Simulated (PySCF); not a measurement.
## Nuclear quadrupole coupling in `c1cc2cnnn2cc1C1CC1`

Species: C₉H₉N₃.
Z-matrix (Å and degrees, GFN2-xTB geometry), rows numbered from 1:
```
C 
C   1  1.3625
C   2  1.4032  1  118.89
C   3  1.3958  2  138.79  1  -179.83
N   4  1.3310  3  108.35  2  -179.99
N   5  1.2908  4  110.42  3     0.05
N   6  1.3266  5  108.24  4    -0.06
C   7  1.3525  3  122.86  2    -0.10
C   8  1.3663  7  119.69  3    -0.07
C   9  1.4766  1  119.09  2  -179.72
C  10  1.5071  9  121.19  1  -147.40
C  11  1.4904 10   60.41  9  -109.59
H   1  1.0794  2  120.10  3   179.99
H   2  1.0783  1  122.02  3   179.91
H   4  1.0697  3  129.63  2     0.10
H   8  1.0775  7  115.50  3   179.87
H  10  1.0831  9  113.16  1    -2.31
H  11  1.0786 10  118.02 12   108.85
H  11  1.0790 10  117.61 12  -108.84
H  12  1.0789 10  117.69 11  -108.91
H  12  1.0790 10  117.81 11   108.88
```

Field gradients from the PBE0/pcSseg-1 density (PySCF, non-relativistic), principal values in atomic units, ordered |Vxx| ≤ |Vyy| ≤ |Vzz|:

```tsv
atom	Vxx	Vyy	Vzz
N5	0.5580	0.6172	-1.1752
N6	-0.0420	-0.9262	0.9682
N7	0.0694	0.2778	-0.3472
```

Find the asymmetry η = (Vxx − Vyy)/Vzz and the couplings χ = eQV/h (234.96 MHz × Q in barn × V in au), with Q(14N) = 0.02044 b.

```tsv
atom	environment	nucleus	η	χzz (MHz)	χxx (MHz)	χyy (MHz)
N5	pyridine-type nitrogen	14N	0.05	-5.64	2.68	2.96
N6	pyridine-type nitrogen	14N	0.91	4.650	-0.202	-4.448
N7	pyrrole-type nitrogen	14N	0.60	-1.667	0.333	1.334
```

At N6 η is above 0.9: Vyy and Vzz are nearly equal in size and opposite in sign, so a small change could swap them and flip the sign of χzz. The tensor is traceless: Vxx + Vyy + Vzz = 0.

What is Vzz at N7 in SI units (1 au = 9.71736 × 10²¹ V/m²)?

-0.3472 au = -3.373 × 10²¹ V/m².

What couplings would deuterons (Q(2H) = 0.00286 b) have in place of the hydrogens, at this geometry?

```csv
atom,bonded to,bond length (Å),Vzz (au),η,χzz (kHz)
H13,C1,1.079,0.3266,0.08,220
H14,C2,1.078,0.3283,0.06,221
H15,C4,1.070,0.3487,0.09,234
H16,C8,1.077,0.3249,0.10,218
H17,C10,1.083,0.3186,0.11,214
H18,C11,1.079,0.3317,0.08,223
H19,C11,1.079,0.3318,0.07,223
H20,C12,1.079,0.3309,0.08,222
H21,C12,1.079,0.3320,0.07,223
```

Geometry: GFN2-xTB, one conformer, isolated molecule. GFN2-xTB bond lengths can be off by several hundredths of an ångström, more for odd bonds, and the gradients follow them. These gradients aren't converged with respect to the basis.

Cost: the PBE0/pcSseg-1 NMR shielding run behind this (21 atoms in its input) took 2.1 min of wall time on one thread of Arm Neoverse N1, with a peak memory of 1.1 GiB. The host was shared, so the time is rough.
